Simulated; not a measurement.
Md2.5+, 98.5 electrons, occupied as [Rn] 5f11 7p1.5 (fractional occupations, a model configuration).

Method: Dirac Kohn-Sham, BLYP, spin-unpolarised, spherical densities, finite nucleus; open shells are shared between the two j in proportion to 2j + 1; Fermi nuclear charge, rms radius 5.89 fm (estimated from 0.836 A^(1/3) + 0.57 fm); computed with a radial shooting solver on a logarithmic mesh with Libxc functionals.

Energy parts (Ry):
total: -71620.9407
kinetic: 92852.2863
electron-nucleus: -189431.1479
Hartree: 26101.9295
exchange-correlation: -1144.0087

Orbitals (lengths in bohr, moments of r in powers of bohr):
\begin{tabular}{lrrrr}
orbital & occ. & eigenvalue (Ry) & <r^2> & small-component weight \\ \hline
1s1/2 & 2 & -10716.93 & 0.0001990 & 1.59e-01 \\
2s1/2 & 2 & -2078.499 & 0.002882 & 3.82e-02 \\
2p1/2 & 2 & -2014.400 & 0.001934 & 3.85e-02 \\
2p3/2 & 4 & -1561.685 & 0.003088 & 3.12e-02 \\
3s1/2 & 2 & -541.6502 & 0.01874 & 1.33e-02 \\
3p1/2 & 2 & -511.5189 & 0.01663 & 1.33e-02 \\
3p3/2 & 4 & -404.6920 & 0.02264 & 1.11e-02 \\
3d3/2 & 4 & -357.2303 & 0.01678 & 1.10e-02 \\
3d5/2 & 6 & -336.8668 & 0.01835 & 1.05e-02 \\
4s1/2 & 2 & -146.9934 & 0.08530 & 5.00e-03 \\
4p1/2 & 2 & -132.8595 & 0.08393 & 4.91e-03 \\
4p3/2 & 4 & -103.7274 & 0.1094 & 4.07e-03 \\
4d3/2 & 4 & -81.41761 & 0.1062 & 3.85e-03 \\
4d5/2 & 6 & -76.27619 & 0.1139 & 3.66e-03 \\
4f5/2 & 6 & -46.87554 & 0.1025 & 3.31e-03 \\
4f7/2 & 8 & -45.43850 & 0.1060 & 3.24e-03 \\
5s1/2 & 2 & -35.89990 & 0.3463 & 1.75e-03 \\
5p1/2 & 2 & -30.00179 & 0.3676 & 1.65e-03 \\
5p3/2 & 4 & -22.36507 & 0.4794 & 1.33e-03 \\
5d3/2 & 4 & -13.71771 & 0.5742 & 1.11e-03 \\
5d5/2 & 6 & -12.58587 & 0.6192 & 1.04e-03 \\
6s1/2 & 2 & -6.95762 & 1.621 & 4.43e-04 \\
6p1/2 & 2 & -5.12867 & 1.965 & 3.65e-04 \\
6p3/2 & 4 & -3.83536 & 2.739 & 2.61e-04 \\
5f5/2 & 4.71429 & -3.02268 & 1.176 & 6.02e-04 \\
5f7/2 & 6.28571 & -2.84750 & 1.245 & 5.74e-04 \\
7p1/2 & 0.5 & -1.39078 & 11.93 & 6.39e-05 \\
7p3/2 & 1 & -1.19021 & 15.50 & 5.16e-05 \\
\end{tabular}

The highest occupied level is 7p3/2 at -16.194 eV. Summed over all electrons, <r^2> = 66.03 bohr^2, which gives a Langevin (diamagnetic) susceptibility term of -52.3 x 10^-6 cm^3/mol.

Cost: the calculation behind this took 0.28 s (wall time) on one thread (processor not recorded).
